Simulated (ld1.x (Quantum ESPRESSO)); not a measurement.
Plane-wave convergence, TM potential for molybdenum (Mo)

| Item | Value |
| --- | --- |
| Element | molybdenum |
| Generator | ld1.x (Quantum ESPRESSO) 7.5 |
| Type | norm-conserving Troullier–Martins (Kleinman–Bylander form) |
| Functional | PBE |
| Relativity | scalar-relativistic |
| Frozen core | [Ar] 3d10 |
| Valence charge | 14 |
| Reference configuration | 4s2 4p6 4d5 5s0.5 5p0 (charge +0.5) |
| Partial waves | 4s (bound): rc 1.25 bohr; 4d (bound): rc 1.35 bohr; 4p (bound): rc 1.40 bohr |
| Local potential | the p channel |
| Core correction | Bessel-smoothed model core inside 1.30 bohr |

Occupied shells without a wave of their own: 5s. They enter only through the test configuration that unscreens the potential, and ld1.x also counts them in the model core charge.

The pseudo-atom Hamiltonian at the reference potential is diagonalised in spherical Bessel functions j_l(qr) that vanish at 20 bohr, with q² up to the cutoff. All-electron valence levels (Ry): 4s -4.9658, 5s -0.5041, 4d -0.5100, 4p -3.0665, 5p -0.2467.

Q: How do the lowest levels (Ry) of each channel move with the cutoff, and are there ghosts?

A:

| cutoff (Ry) | s #1 | s #2 | d #1 | d #2 | p #1 | p #2 | f #1 | Σ f·Δε (mRy) |
| --- | --- | --- | --- | --- | --- | --- | --- | --- |
| 8 | -4.1546 | -0.4221 | -0.1871 | -0.0171 | -2.4442 | -0.2027 | 0.0284 | 7013.5 |
| 15 | -4.3724 | -0.4371 | -0.3478 | -0.0321 | -2.9954 | -0.2418 | 0.0283 | 2459.8 |
| 30 | -4.8768 | -0.4931 | -0.4911 | -0.0391 | -3.0352 | -0.2465 | 0.0283 | 467.8 |
| 45 | -4.9356 | -0.5034 | -0.5082 | -0.0398 | -3.0602 | -0.2477 | 0.0283 | 109.4 |
| 60 | -4.9418 | -0.5039 | -0.5098 | -0.0399 | -3.0653 | -0.2481 | 0.0283 | 58.0 |
| 90 | -4.9631 | -0.5069 | -0.5100 | -0.0399 | -3.0660 | -0.2482 | 0.0283 | 9.3 |
| 140 | -4.9651 | -0.5073 | -0.5100 | -0.0399 | -3.0665 | -0.2482 | 0.0283 | 1.8 |
| 200 | -4.9658 | -0.5074 | -0.5100 | -0.0399 | -3.0665 | -0.2482 | 0.0283 | 0.1 |
| 400 | -4.9658 | -0.5074 | -0.5100 | -0.0399 | -3.0665 | -0.2482 | 0.0283 | 0.0 |

Result: no extra level below or beside the all-electron valence levels (s, d, p, f tested); 10 mRy is reached at 90 Ry and 1 mRy at 160 Ry.

ld1.x takes every shell without a wave as core, so the model core holds the 5s electrons as well and exchange and correlation see them twice. This cancels in the reference configuration, but the file is broken for other ones, and its errors say nothing about a proper core correction.

Run time: the calculation behind this took 2.4 s (wall time) on one thread (processor not recorded).
